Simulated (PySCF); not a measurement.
C4H6F2. Atoms are numbered in the order given.

```xyz
12

C     -2.6890     0.4712    -0.2309
C     -1.2227     0.5443     0.0192
C     -0.3093    -0.2694    -0.5122
C      1.1532    -0.1637    -0.2368
F      1.4152     0.7705     0.7042
F      1.6277    -1.3525     0.2147
H     -3.2382     0.3185     0.7129
H     -2.9503    -0.3458    -0.9185
H     -3.0623     1.4171    -0.6572
H     -0.8714     1.3309     0.6970
H     -0.5920    -1.0747    -1.1994
H      1.7357     0.0976    -1.1405
```

The structure is a stationary point at PBE0-D3(BJ)/def2-SVP. One conformer was computed; it need not be the lowest.

Vertical ionisation energy (IE) and electron affinity (EA) in eV. Rows of orbital energies are one-electron estimates. Where ΔSCF, EOM or ADC give a negative EA the extra electron is unbound and the value depends on the basis.

| level | IE | EA |
|---|---|---|
| −ε(HOMO), −ε(LUMO), r2SCAN/def2-TZVP (PySCF) | 6.84 | 0.99 |
| −ε(HOMO), −ε(LUMO), PBE/def2-TZVP (PySCF) | ? | ? |

**Question.** Some entries are withheld; supply them. (An estimate is asked for; the answer gives what the named calculation found.)

**Answer.** 
- −ε(HOMO), −ε(LUMO), PBE/def2-TZVP (PySCF), IE: 6.63
- −ε(HOMO), −ε(LUMO), PBE/def2-TZVP (PySCF), EA: 1.22
